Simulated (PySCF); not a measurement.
**Computed structure and properties of [Ac(H2O)]3+**

System: [Ac(H2O)]3+ (singlet); start: template (C2v). Method: PySCF 2.14.0, RKS r2SCAN, Ac Stuttgart RSC 1997 with ECP60, O def2-SVP, H def2-SVP; non-relativistic Hamiltonian with scalar-relativistic core potentials where named; density fitting; no spin-orbit coupling.

Input of the relaxation:

```python
mol = gto.M(atom='''
Ac     0.00000     0.00000    -0.19669
O      0.00000     0.00000     2.41331
H      0.77000    -0.00000     3.00331
H     -0.77000     0.00000     3.00331''',
    basis={'Ac': 'Stuttgart RSC 1997', 'O': 'def2-SVP', 'H': 'def2-SVP'},
    ecp={'Ac': 'Stuttgart RSC 1997'},
    charge=3, spin=0)
mf = dft.RKS(mol, xc='R2SCAN')
mf.grids.atom_grid = (50, 194)  # f atoms: unpruned, at least (60, 302)
mf = mf.density_fit()  # fitting sets: Ac AutoAux, O def2-universal-JKFIT, H def2-universal-JKFIT
mf.conv_tol = 1e-08; mf.max_cycle = 55
mf.kernel(dm0)  # dm0: converged density of the start geometry
# quasi-Newton relaxation in Cartesian coordinates to a largest gradient under 0.00045 Eh/bohr, steps kept in the point group
```

Run from Python with OMP_NUM_THREADS=2; the lines above give its settings. Where DIIS fails, smearing, a level shift and second-order steps follow.
It took 26 s on 2 threads of AMD EPYC 9R45 96-Core Processor (Zen 5), on a shared host, from the converged density of the start.

Course of the relaxation:

```tsv
step	energy above end (eV)	largest force component within the symmetry (eV/Å)
0	0.1688	2.552
1	0.0772	1.011
2	0.0110	0.548
3	0.0025	0.406
4	0.0000	0.025
5	0.0000	0.003
```

Relaxed geometry (C2v):

```xyz
4

Ac    0.0000    0.0000   -0.0668
O     0.0000    0.0000    2.3445
H     0.7737    0.0000    2.9728
H    -0.7737    0.0000    2.9728
```

```
     contact      Å
Ac1–O2 (H2O)  2.411
```

On the finer grid (75, 302):

```yaml
HOMO: -25.15 eV
LUMO: -18.41 eV
Dipole_about_the_centre_of_mass: 3.52 D
Set_of_Mulliken_populations_of_Ac1_outside_the_core_potential: s 4.04, p 12.02, d 10.23, f 0.09
D3_BJ_dispersion_energy_not_in_the_energies: -0.017 eV
```

```json
{"atom": "Ac1", "Mulliken (e)": "2.61", "Löwdin (e)": "2.47", "spin (e)": "0.00"}
{"atom": "O2", "Mulliken (e)": "-0.34", "Löwdin (e)": "0.06", "spin (e)": "0.00"}
{"atom": "H3", "Mulliken (e)": "0.36", "Löwdin (e)": "0.23", "spin (e)": "0.00"}
{"atom": "H4", "Mulliken (e)": "0.36", "Löwdin (e)": "0.23", "spin (e)": "0.00"}
```

No frequency check is given for this geometry.

Taking off one H2O (charge 0, singlet; the rest: singlet) in vacuum, both parts rigid, costs 4.15 eV; the small basis without counterpoise inflates it. Parting with an electron moved from the ligand to the metal can be far cheaper, even downhill.

Rigid scan of H2O along the line from its metal:

distance to O2 (Å), energy (eV) and a bar:
```
     2.11      0.690 ##############################
     2.21      0.267 ############
     2.31      0.059 ###
     2.41      0.000 
     2.51      0.044 ##
     2.61      0.153 #######
     2.81      0.474 #####################
```

One start shape was tried, so this needn't be the lowest isomer.
